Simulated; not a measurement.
Reactions of CH$_{4}$Cl$_{2}$SSn (`C[S][SnH]([Cl])[Cl]`).

Calculated with an electronic-structure code (gas phase, PBE0-D4/def2-TZVP geometries, no zero-point term in ΔE). CCSD(T)/CBS is the MP2 limit (def2-TZVPP, def2-QZVPP) plus CCSD(T) − MP2 in def2-TZVPP, frozen cores. This one scheme is used for every species. Functionals use def2-TZVPP. Elements past krypton have def2 core potentials. For Cd, Sn outer-core shells are correlated without core-valence functions, which leaves a few kJ/mol of doubt a bond. Each species was taken in one conformer, which may not be the lowest.

```csv
reaction,ωB97M-V (kcal/mol),MP2/CBS(def2) (kcal/mol),r2SCAN-D4 (kcal/mol)
`C[S][SnH]([Cl])[Cl]` + HCl → `[Cl][SnH]([Cl])[Cl]` + CH₃SH,-4.6,-2.6,-4.2
`C[S][SnH]([Cl])[Cl]` + H₂O → `[OH][SnH]([Cl])[Cl]` + CH₃SH,9.6,12.6,9.6
`C[S][SnH]([Cl])[Cl]` + H₂S → `[SH][SnH]([Cl])[Cl]` + CH₃SH,1.6,2.6,1.7
`C[S][SnH]([Cl])[Cl]` + CH₃OH → `C[O][SnH]([Cl])[Cl]` + CH₃SH,9.6,10.8,9.5
`C[S][SnH]([Cl])[Cl]` + `BNC` → `BN(C)C` + `[SH][SnH]([Cl])[Cl]`,3.8,4.7,4.0
`C[S][SnH]([Cl])[Cl]` + H₂ → `[Cl][SnH2][Cl]` + CH₃SH,10.7,16.1,12.6
`C[S][SnH]([Cl])[Cl]` + `[OH][Cd][Cl]` → `C[O][Cd][Cl]` + `[SH][SnH]([Cl])[Cl]`,13.6,17.2,13.3
`C[S][SnH]([Cl])[Cl]` + H₂ → `C[S][SnH2][Cl]` + HCl,17.6,21.1,19.1
`C[S][SnH]([Cl])[Cl]` + H–F → `C[S][SnH]([F])[Cl]` + HCl,7.7,10.8,7.1
`C[S][SnH]([Cl])[Cl]` → `[Cl][Sn][Cl]` + CH₃SH,5.9,7.6,6.2
```

**Question.** Give the CCSD(T)/CBS values in the same order. (Best estimate.)

**Answer.** The calculation gave: -3.5, 10.9, 2.1, 9.5, 3.9, 12.9, 15.0, 18.6, 9.0, 7.3 kcal/mol.

Largest T1 diagnostic: 0.016, for `C[O][Cd][Cl]`.

Wall times of runs on species here (2 to 12 atoms): PBE0-D4/def2-TZVPP single point (20 runs), 0.05 to 12 s each on 2 to 4 threads; PBE0-D4/def2-TZVP vibrational analysis (18 runs), 0.15 s to 5.9 min each on 2 to 4 threads, plus one NVIDIA H100 GPU for one of the runs. They ran on various AMD EPYC, Arm Neoverse and Intel Xeon processors (where recorded). Some hosts and some GPUs were shared, so the times are rough. The program was a development build.
